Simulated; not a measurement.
# Nudged elastic band run: BBrF$_{2}$H$_{3}$N

Input file:

```yaml
crystal:
  periodic: [false, false, false]
  atoms:
    - { symbol: B, position_ang: [0.049677, -0.410804, 0.182559] }
    - { symbol: "N", position_ang: [0.008386, -0.08375, 1.564353] }
    - { symbol: H, position_ang: [-0.832939, -0.249341, 2.118601] }
    - { symbol: H, position_ang: [0.86449, -0.032912, 2.118359] }
    - { symbol: F, position_ang: [1.206479, -0.405891, -0.482981] }
    - { symbol: F, position_ang: [-1.071652, -0.696511, -0.482341] }
    - { symbol: Br, position_ang: [-0.425761, 3.332179, 1.498564] }
    - { symbol: H, position_ang: [-0.241879, 1.880529, 1.469287] }
basis:
  gaussian: { orbitals: def2-SVP }
hamiltonian:
  xc: pbe
neb:
  order_check: false
  images: 7
  f_tol: 0.05
  max_iterations: 60
  final_atoms:
    - { symbol: B, position_ang: [-0.00608121, 0.49520795, 0.18081095] }
    - { symbol: "N", position_ang: [-0.12755795, 0.15243024, 1.80237359] }
    - { symbol: H, position_ang: [-0.27594367, -0.85831927, 1.96071995] }
    - { symbol: H, position_ang: [0.73355414, 0.44727686, 2.28648018] }
    - { symbol: F, position_ang: [1.09505769, -0.19360751, -0.25498894] }
    - { symbol: F, position_ang: [-1.19666803, 0.09380613, -0.36536438] }
    - { symbol: Br, position_ang: [0.24916829, 2.51892422, 0.16488728] }
    - { symbol: H, position_ang: [-0.91472825, 0.67778037, 2.21148237] }
  initial_path:
    images:
      - { positions_ang: [[0.049677, -0.410804, 0.182559], [0.008386, -0.08375, 1.564353], [-0.832939, -0.249341, 2.118601], [0.86449, -0.032912, 2.118359], [1.206479, -0.405891, -0.482981], [-1.071652, -0.696511, -0.482341], [-0.425761, 3.332179, 1.498564], [-0.241879, 1.880529, 1.469287]] }
      - { positions_ang: [[0.03847459, -0.31886337, 0.14176002], [0.0054426, -0.05286621, 1.65264948], [-0.84528824, -0.23936422, 2.20272586], [0.86610633, 0.05911919, 2.19850918], [1.19256504, -0.32195387, -0.521012], [-1.08757735, -0.54075405, -0.52298114], [-0.39278024, 3.04611003, 1.28875455], [-0.22014172, 1.7020715, 1.54599506]] }
      - { positions_ang: [[0.02727218, -0.22692274, 0.10096103], [0.00249919, -0.02198242, 1.74094596], [-0.85763748, -0.22938744, 2.28685072], [0.86772266, 0.15115038, 2.27865937], [1.17865108, -0.23801674, -0.559043], [-1.10350271, -0.38499709, -0.56362129], [-0.35979949, 2.76004105, 1.07894509], [-0.19840444, 1.52361399, 1.62270311]] }
      - { positions_ang: [[0.01606977, -0.1349821, 0.06016205], [-0.00044421, 0.00890137, 1.82924244], [-0.86998671, -0.21941066, 2.37097558], [0.86933899, 0.24318157, 2.35880955], [1.16473712, -0.15407961, -0.597074], [-1.11942806, -0.22924014, -0.60426143], [-0.32681873, 2.47397208, 0.86913564], [-0.17666716, 1.34515649, 1.69941117]] }
      - { positions_ang: [[0.00486736, -0.04304147, 0.01936306], [-0.00338762, 0.03978517, 1.91753893], [-0.88233595, -0.20943388, 2.45510044], [0.87095532, 0.33521276, 2.43895974], [1.15082316, -0.07014248, -0.635105], [-1.13535341, -0.07348318, -0.64490158], [-0.29383797, 2.18790311, 0.65932619], [-0.15492987, 1.16669898, 1.77611923]] }
      - { positions_ang: [[0.00213021, 0.09152088, 0.05972504], [-0.0344302, 0.06794644, 1.88874759], [-0.73073788, -0.37165523, 2.33150531], [0.83660502, 0.36322879, 2.40083985], [1.13688179, -0.10100874, -0.54007599], [-1.15068207, -0.03166085, -0.57501728], [-0.15808641, 2.27065838, 0.53571646], [-0.34487947, 1.04446933, 1.88496001]] }
      - { positions_ang: [[-0.00060693, 0.22608324, 0.10008701], [-0.06547278, 0.09610771, 1.85995626], [-0.57913981, -0.53387658, 2.20791019], [0.80225473, 0.39124481, 2.36271996], [1.12294042, -0.13187499, -0.44504697], [-1.16601072, 0.01016147, -0.50513298], [-0.02233484, 2.35341366, 0.41210673], [-0.53482906, 0.92223968, 1.9938008]] }
      - { positions_ang: [[-0.00334407, 0.3606456, 0.14044898], [-0.09651537, 0.12426897, 1.83116492], [-0.42754174, -0.69609792, 2.08431507], [0.76790443, 0.41926084, 2.32460007], [1.10899905, -0.16274125, -0.35001796], [-1.18133938, 0.0519838, -0.43524868], [0.11341673, 2.43616894, 0.28849701], [-0.72477866, 0.80001002, 2.10264158]] }
      - { positions_ang: [[-0.00608121, 0.49520795, 0.18081095], [-0.12755795, 0.15243024, 1.80237359], [-0.27594367, -0.85831927, 1.96071995], [0.73355414, 0.44727686, 2.28648018], [1.09505769, -0.19360751, -0.25498894], [-1.19666803, 0.09380613, -0.36536438], [0.24916829, 2.51892422, 0.16488728], [-0.91472825, 0.67778037, 2.21148237]] }
```

Command:

```bash
$ dft run input.yaml --threads 2 --pin off --max-ram 3072MiB --backend cpu --events-out ev --progress --plain --runs-dir out
```

Output, in part (warnings, iteration lines, the closing report on the highest movable image, with atoms numbered from 0):

```
NEB end point (image 0): max|allowed force component| = 1.541e-2 eV/Å (the criterion of neb.relax_end_points is 1.000e-2)
NEB end point (image 8): max|allowed force component| = 2.436e-2 eV/Å (the criterion of neb.relax_end_points is 1.000e-2)
NEB iter   1: max|band force component| = 7.209e0 eV/Å  barrier→ = 3.0576 eV  barrier← = 3.5267 eV  Δτ_max = 0.1975 Å  (238 SCF iters)
NEB iter   2: max|band force component| = 2.277e0 eV/Å  barrier→ = 1.5195 eV  barrier← = 1.9886 eV  Δτ_max = 0.2000 Å  (235 SCF iters)
NEB iter   3: max|band force component| = 2.978e0 eV/Å  barrier→ = 0.6274 eV  barrier← = 1.0966 eV  Δτ_max = 0.1028 Å  (218 SCF iters)
NEB iter   4: max|band force component| = 9.324e-1 eV/Å  barrier→ = 0.4120 eV  barrier← = 0.8811 eV  Δτ_max = 0.1074 Å  (194 SCF iters)
NEB iter   5: max|band force component| = 7.599e-1 eV/Å  barrier→ = 0.3347 eV  barrier← = 0.8038 eV  CI = image 3  Δτ_max = 0.1552 Å  (195 SCF iters)
NEB iter   6: max|band force component| = 9.528e-1 eV/Å  barrier→ = 0.4559 eV  barrier← = 0.9250 eV  CI = image 3  Δτ_max = 0.0772 Å  (207 SCF iters)
NEB iter   7: max|band force component| = 8.180e-1 eV/Å  barrier→ = 0.4347 eV  barrier← = 0.9038 eV  CI = image 3  Δτ_max = 0.0706 Å  (197 SCF iters)
NEB iter   8: max|band force component| = 4.176e-1 eV/Å  barrier→ = 0.4290 eV  barrier← = 0.8981 eV  CI = image 3  Δτ_max = 0.0176 Å  (192 SCF iters)
NEB iter   9: max|band force component| = 2.215e-1 eV/Å  barrier→ = 0.4294 eV  barrier← = 0.8985 eV  CI = image 3  Δτ_max = 0.0136 Å  (186 SCF iters)
NEB iter  10: max|band force component| = 7.455e-2 eV/Å  barrier→ = 0.4286 eV  barrier← = 0.8977 eV  CI = image 3  Δτ_max = 0.0285 Å  (175 SCF iters)
NEB iter  11: max|band force component| = 6.499e-2 eV/Å  barrier→ = 0.4279 eV  barrier← = 0.8970 eV  CI = image 3  Δτ_max = 0.0282 Å  (191 SCF iters)
NEB iter  12: max|band force component| = 1.770e-1 eV/Å  barrier→ = 0.4279 eV  barrier← = 0.8970 eV  CI = image 3  Δτ_max = 0.0142 Å  (201 SCF iters)
NEB iter  13: max|band force component| = 3.909e-2 eV/Å  barrier→ = 0.4276 eV  barrier← = 0.8967 eV  CI = image 3  Δτ_max = 0.0000 Å  (386 SCF iters)
Total energy: -77666.67343623 eV, -2854.1976044194 hartree
Atom 0 at    -0.004866     0.023488     0.255620 Å, force     0.000049     0.015632    -0.017043 eV/Å
Atom 1 at    -0.016775     0.097411     1.763345 Å, force     0.000278    -0.014494    -0.014868 eV/Å
Atom 2 at    -0.816525    -0.357234     2.221702 Å, force     0.000527     0.004712     0.005076 eV/Å
Atom 3 at     0.869718    -0.145287     2.223181 Å, force     0.000656     0.000539     0.008100 eV/Å
Atom 4 at     1.172560    -0.049010    -0.353716 Å, force    -0.017109    -0.009875     0.009198 eV/Å
Atom 5 at    -1.124593    -0.336722    -0.360155 Å, force     0.019347    -0.007504     0.015319 eV/Å
Atom 6 at    -0.344195     2.708172     0.577169 Å, force    -0.000390     0.020222     0.008477 eV/Å
Atom 7 at    -0.178524     1.392682     1.659256 Å, force    -0.003358    -0.009232    -0.014259 eV/Å
Dipole moment:     0.108475    -0.871809     0.781159 e Å
```

The run converged. The order of the point at the top wasn't checked. The orbitals stay closed-shell, which can raise the energy where a bond breaks towards radicals; this wasn't checked here.

Final band (atoms are numbered from 1 in the order of the input):

| image | path coordinate (Å) | energy (eV) | Br7–H8 (Å) | B1–Br7 (Å) | N2–H8 (Å) |
| --- | --- | --- | --- | --- | --- |
| 0 | 0.00 | 0.00 | 1.46 | 4.00 | 1.98 |
| 1 | 0.54 | 0.01 | 1.46 | 3.67 | 1.99 |
| 2 | 1.08 | 0.10 | 1.49 | 3.20 | 1.81 |
| 3 | 1.62 | 0.43 | 1.71 | 2.73 | 1.31 |
| 4 | 2.12 | -0.06 | 2.04 | 2.29 | 1.08 |
| 5 | 2.61 | -0.41 | 2.54 | 2.06 | 1.03 |
| 6 | 3.10 | -0.44 | 2.72 | 2.04 | 1.03 |
| 7 | 3.59 | -0.46 | 2.82 | 2.04 | 1.03 |
| 8 | 4.08 | -0.47 | 2.99 | 2.04 | 1.03 |

Time of the run: 3 min on 2 threads of Arm Neoverse V1, on a shared host, peak memory 0.16 GiB.
